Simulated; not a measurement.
The numbers below are computed, except where a source is named.
Li II, configuration [He].

Code: a radial shooting solver on a logarithmic mesh with Libxc functionals. Model: scalar-relativistic Kohn-Sham, PBE, spin-polarised, spherical densities, finite nucleus; Fermi nuclear charge, rms radius 2.444 fm.

Energy parts (eV):
part                    energy
total                 -197.488
kinetic                196.400
electron-nucleus      -437.909
Hartree                 89.229
exchange-correlation   -45.208

Orbitals (lengths in bohr, moments of r in powers of bohr):
| orbital | occ. | eigenvalue (eV) | <1/r> | <r^4> |
|---|---|---|---|---|
| 1s | 2 | -60.4146 | 2.682 | 0.5796 |

The highest occupied level is 1s at -60.415 eV. The density falls to 0.001 e/bohr^3 at r = 1.86 bohr.

Run time: the calculation behind this took 0.04 s (wall time) on one thread (processor not recorded).
